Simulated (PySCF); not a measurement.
C4H5F3OS.
SMILES with atom numbers: `[CH3:1][CH2:2][S:3][C:4](=[O:5])[C:6]([F:7])([F:8])[F:9]` (hydrogens: H10, H11, H12 on C1; H13, H14 on C2)

The same species was optimised twice, with GFN2-xTB and with PBE0-D3(BJ)/def2-SVP (PySCF), and the same property calculations (PySCF, gas phase) were run on both structures.

```csv
coordinate,GFN2-xTB,PBE0-D3(BJ)/def2-SVP,change
S3–C4 (Å),1.736,1.760,+0.024
C2–S3 (Å),1.830,1.817,-0.013
C6–F7 (Å),1.330,1.319,-0.011
C6–F8 (Å),1.340,1.331,-0.009
C6–F9 (Å),1.339,1.331,-0.008
C4–C6 (Å),1.544,1.548,+0.004
C4=O5 (Å),1.200,1.199,-0.001
C1–C2 (Å),1.515,1.516,+0.001
C1–C2–S3 (°),111.5,113.6,+2.1
O5–C4–C6 (°),122.9,121.0,-1.9
S3–C4–C6 (°),111.5,112.9,+1.4
F7–C6–F9 (°),107.5,108.9,+1.4
C4–C6–F7 (°),111.7,110.4,-1.3
C4–C6–F8 (°),111.3,110.0,-1.3
F7–C6–F8 (°),107.5,108.8,+1.3
F8–C6–F9 (°),107.0,108.0,+1.0
C1–C2–S3–C4 (°),-82,-81,+1
C2–S3–C4–O5 (°),-1,1,+2
S3–C4–C6–F7 (°),-174,-169,+5
```

Rotational constants: A = 2760, B = 833.5, C = 765.2 MHz (GFN2-xTB) against A = 2755, B = 833.1, C = 760.0 MHz (PBE0-D3(BJ)/def2-SVP). Point groups within 0.08 Å: C1 and C1.

On the GFN2-xTB structure: HOMO (eV) -8.06 [PBE0/pcSseg-1]; LUMO (eV) -1.65 [PBE0/pcSseg-1]; dipole (D) 3.10 [PBE0/pcSseg-1]; GIAO shielding of C1 (ppm) 170.0 [PBE0/pcSseg-1]; GIAO shielding of C2 (ppm) 154.7 [PBE0/pcSseg-1]; GIAO shielding of S3 (ppm) 302.1 [PBE0/pcSseg-1]; GIAO shielding of C4 (ppm) -5.0 [PBE0/pcSseg-1]; GIAO shielding of O5 (ppm) -259.2 [PBE0/pcSseg-1]; GIAO shielding of C6 (ppm) 61.7 [PBE0/pcSseg-1]; GIAO shielding of F7/F8/F9 (mean) (ppm) 256.8 [PBE0/pcSseg-1].

Question: What do these properties become on the PBE0-D3(BJ)/def2-SVP structure?

Answer: 
```json
{"property": "HOMO (eV)", "level": "PBE0/pcSseg-1", "on GFN2-xTB": "-8.06", "on PBE0-D3(BJ)/def2-SVP": "-8.00", "change": "+0.06"}
{"property": "LUMO (eV)", "level": "PBE0/pcSseg-1", "on GFN2-xTB": "-1.65", "on PBE0-D3(BJ)/def2-SVP": "-1.57", "change": "+0.08"}
{"property": "dipole (D)", "level": "PBE0/pcSseg-1", "on GFN2-xTB": "3.10", "on PBE0-D3(BJ)/def2-SVP": "2.84", "change": "-0.26"}
{"property": "energy, GFN2-xTB geometry as zero (kcal/mol)", "level": "PBE0/pcSseg-1", "on GFN2-xTB": "0.0", "on PBE0-D3(BJ)/def2-SVP": "-0.9", "change": "-0.9"}
{"property": "GIAO shielding of C1 (ppm)", "level": "PBE0/pcSseg-1", "on GFN2-xTB": "170.0", "on PBE0-D3(BJ)/def2-SVP": "168.1", "change": "-1.9"}
{"property": "GIAO shielding of C2 (ppm)", "level": "PBE0/pcSseg-1", "on GFN2-xTB": "154.7", "on PBE0-D3(BJ)/def2-SVP": "155.3", "change": "+0.6"}
{"property": "GIAO shielding of S3 (ppm)", "level": "PBE0/pcSseg-1", "on GFN2-xTB": "302.1", "on PBE0-D3(BJ)/def2-SVP": "304.2", "change": "+2.1"}
{"property": "GIAO shielding of C4 (ppm)", "level": "PBE0/pcSseg-1", "on GFN2-xTB": "-5.0", "on PBE0-D3(BJ)/def2-SVP": "-7.9", "change": "-2.9"}
{"property": "GIAO shielding of O5 (ppm)", "level": "PBE0/pcSseg-1", "on GFN2-xTB": "-259.2", "on PBE0-D3(BJ)/def2-SVP": "-264.7", "change": "-5.5"}
{"property": "GIAO shielding of C6 (ppm)", "level": "PBE0/pcSseg-1", "on GFN2-xTB": "61.7", "on PBE0-D3(BJ)/def2-SVP": "63.9", "change": "+2.2"}
{"property": "GIAO shielding of F7/F8/F9 (mean) (ppm)", "level": "PBE0/pcSseg-1", "on GFN2-xTB": "256.8", "on PBE0-D3(BJ)/def2-SVP": "265.0", "change": "+8.2"}
```

The heavy atoms differ by 0.072 Å rms after alignment. Among bonds between heavy atoms S3–C4 changes most (+0.024 Å). Changes are differences of the printed values. Neither structure is proved a minimum here.

Shape of the structure used: `[CH3:1][CH2:2][S:3][C:4](=[O:5])[C:6]([F:7])([F:8])[F:9]`: C1–C2–S3–C4 -81°, C2–S3–C4–O5 1°, S3–C4–C6–F7 -169°.

Wall times with 14 atoms in the input: PBE0/pcSseg-1 NMR shielding (2 runs), 19 to 23 s each; PBE0-D3(BJ)/def2-SVP geometry optimisation, 63 s. They ran on one thread (processor not recorded). Each time covers all that its run computed.
